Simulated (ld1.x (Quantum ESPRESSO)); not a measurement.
## Bk (Z = 97): TM pseudisation with PBE, scalar-relativistic reference atom.

The input file (ld1.x (Quantum ESPRESSO) 7.5):

```
&input
   title='Bk', zed=97., rel=1, dft='PBE', iswitch=3,
   config='[Rn] 5f9 6d0 7s1.75 7p0.25',
   nld=4, rlderiv=4.35, eminld=-6.0, emaxld=5.0, deld=0.02
 /
 &inputp
   pseudotype=2, tm=.true., lloc=-1, rcloc=0.80,
   nlcc=.true., new_core_ps=.true.,
   file_pseudopw='Bk.UPF', file_wfcaegen='ae.wfc', file_wfcncgen='nc.wfc', file_beta='beta', file_chi='chi'
 /
4
6S  1  0   2.00   0.00  1.25  1.25  0.0
6P  2  1   6.00   0.00  2.35  2.35  0.0
6D  3  2   0.00   0.00  4.00  4.00  0.0
5F  4  3   9.00   0.00  1.00  1.00  0.0
 &test
   configts(1)='5f9 6s2 6p6 6d0 7s1.75 7p0.25'
 /
```

Command:

```bash
ld1.x < Bk.in > Bk.out
```

Resulting log (shortened: banner, matrices, multipoles, cross overlaps and the repeated all-electron block are left out):

```
[... start of the log left out ...]

      Wfc   6P  rcut= 2.340  Using Troullier-Martins method

      Wfc   6D  rcut= 3.956  Using Troullier-Martins method

      Wfc   5F  rcut= 1.000  Using Troullier-Martins method

       Warning: n=2, l=0 expected 1 nodes, found 3
       Setting wfc to zero for this iteration
       (This warning will only be printed once per wavefunction)

       Warning: n=3, l=1 expected 1 nodes, found 2
       Setting wfc to zero for this iteration
       (This warning will only be printed once per wavefunction)

     ------------------- End of pseudopotential generation -------------------

     Computing logarithmic derivative in   4.34514

       Warning: n=1, l=0 expected 0 nodes, found 1
       Setting wfc to zero for this iteration
       (This warning will only be printed once per wavefunction)

       Warning: n=2, l=1 expected 0 nodes, found 1
       Setting wfc to zero for this iteration
       (This warning will only be printed once per wavefunction)

     [... 2 repeated lines left out ...]
       (This warning will only be printed once per wavefunction)

 %%%%%%%%%%%%%%%%%%%%%%%%%%%%%%%%%%%%%%%%%%%%%%%%%%%%%%%%%%%%%%%%%%%%%%%%%%%%%%
     Error in routine run_pseudo (1):
     Errors in PS-KS equation
 %%%%%%%%%%%%%%%%%%%%%%%%%%%%%%%%%%%%%%%%%%%%%%%%%%%%%%%%%%%%%%%%%%%%%%%%%%%%%%

     stopping ...
```

The run stopped because the pseudo-atom solver did not find the valence states with the expected number of nodes, which is the usual sign of a ghost state.

The run took about 1.8 s on one core of a shared server CPU.
